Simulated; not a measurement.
Values are calculated unless marked as measured or tabulated.
All-electron atom: Pu LX in [Ar] 3d10 4s2 4p5.

Level of theory: Dirac Kohn-Sham, B86b exchange with PBE correlation, spin-unpolarised, spherical densities, point nucleus; open shells fill j = l - 1/2 first (a radial shooting solver on a logarithmic mesh with Libxc functionals).

Energy parts (eV):
part                       energy
total                  -730983.78
kinetic                 926290.54
electron-nucleus      -1774003.91
Hartree                 126547.08
exchange-correlation     -9817.50

Orbitals (lengths in bohr, moments of r in powers of bohr):
1s1/2: occ. 2; eigenvalue (eV) -125575.1; <1/r> 128.1; <r> 0.01320; <r^4> 1.739e-07
2s1/2: occ. 2; eigenvalue (eV) -26430.43; <1/r> 32.55; <r> 0.05455; <r^4> 0.00002320
2p1/2: occ. 2; eigenvalue (eV) -25625.95; <1/r> 32.40; <r> 0.04406; <r^4> 0.00001320
2p3/2: occ. 4; eigenvalue (eV) -21350.39; <1/r> 23.40; <r> 0.05453; <r^4> 0.00002578
3s1/2: occ. 2; eigenvalue (eV) -9133.409; <1/r> 12.00; <r> 0.1403; <r^4> 0.0007746
3p1/2: occ. 2; eigenvalue (eV) -8781.317; <1/r> 11.87; <r> 0.1315; <r^4> 0.0006503
3p3/2: occ. 4; eigenvalue (eV) -7754.267; <1/r> 9.495; <r> 0.1492; <r^4> 0.001032
3d3/2: occ. 4; eigenvalue (eV) -7224.734; <1/r> 9.372; <r> 0.1282; <r^4> 0.0006341
3d5/2: occ. 6; eigenvalue (eV) -7016.093; <1/r> 8.904; <r> 0.1334; <r^4> 0.0007218
4s1/2: occ. 2; eigenvalue (eV) -4387.891; <1/r> 5.737; <r> 0.2803; <r^4> 0.01094
4p1/2: occ. 2; eigenvalue (eV) -4231.702; <1/r> 5.649; <r> 0.2751; <r^4> 0.01050
4p3/2: occ. 3; eigenvalue (eV) -3881.618; <1/r> 4.820; <r> 0.3005; <r^4> 0.01472

The highest occupied level is 4p3/2 at -3881.6 eV. Summed over all electrons, <r^2> = 1.074 bohr^2, which gives a Langevin (diamagnetic) susceptibility term of -0.851 x 10^-6 cm^3/mol.

The calculation behind this took 0.13 s (wall time) on one thread (processor not recorded).
